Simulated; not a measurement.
Pa, 91 electrons, occupied as [Rn] 5f2 6d1 7s2. Calculated with a radial shooting solver on a logarithmic mesh with Libxc functionals: scalar-relativistic Kohn-Sham, r2SCAN, spin-polarised, spherical densities, finite nucleus; open shells are filled with parallel spins first (spin-orbit coupling, left out, can overturn this in heavy ions); meta-GGA in the generalised Kohn-Sham scheme; Fermi nuclear charge, rms radius 5.6995 fm.

X-ray form factor f0, the Fourier transform of the density (f0(0) = 91):

sin(theta)/lambda (1/angstrom),f0 (electrons)
0.05,89.182
0.1,85.091
0.15,80.532
0.2,76.069
0.25,71.792
0.3,67.784
0.4,60.742
0.5,54.821
0.6,49.694
0.8,41.277
1,34.875
1.25,28.711
1.5,23.829
2,17.313

Time and hardware: the calculation behind this took 0.22 s of wall time on one thread (processor not recorded).
